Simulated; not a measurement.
Calculated with an electronic-structure code (gas phase, PBE0-D4/def2-TZVP geometries, no zero-point term in ΔE). CCSD(T)/CBS is the MP2 limit (def2-TZVPP, def2-QZVPP) plus CCSD(T) − MP2 in def2-TZVPP, frozen cores. This one scheme is used for every species. Functionals use def2-TZVPP. B3LYP here is the variant with VWN-RPA as its local correlation; programs differ in this. Scalar relativity is left out up to krypton. Each species was taken in one conformer, which may not be the lowest.

Consider the cleavage of the B–Zn bond: `F[B]([ZnH])CCl` + HCl → `FB(Cl)CCl` + `[ZnH2]`.

```tsv
level	ΔE (kcal/mol)
B3LYP-D4	-27.4
CCSD/def2-TZVPP	-27.4
```

Problem. What does CCSD(T)/CBS give? (Best estimate.)

Solution. The program gave: -26.3 kcal/mol. The listed levels differ from it by -1.1, -1.1 kcal/mol.

Largest T1 diagnostic among the species: 0.016.

In def2-TZVPP, CCSD(T) changes the Hartree–Fock value by +3.6 kcal/mol (the triples alone add +0.2 kcal/mol) and MP2 changes it by +2.4 kcal/mol. From PBE to PBE0 (25 % exact exchange), in def2-TZVPP and without D4, ΔE moves by −1.2 kcal/mol.

CCSD(T)/CBS has its own doubt, a few kJ/mol, so smaller differences from it don't rank the levels.

Wall-clock times of runs on species here (2 to 7 atoms): CCSD(T)/def2-QZVPP single point, 0.95 s; CCSD(T)/def2-TZVPP single point (2 runs), 0.25 s to 2.1 min each. They ran on 2 threads of Arm Neoverse V1 (where recorded). Some hosts were shared, and the program was a development build.
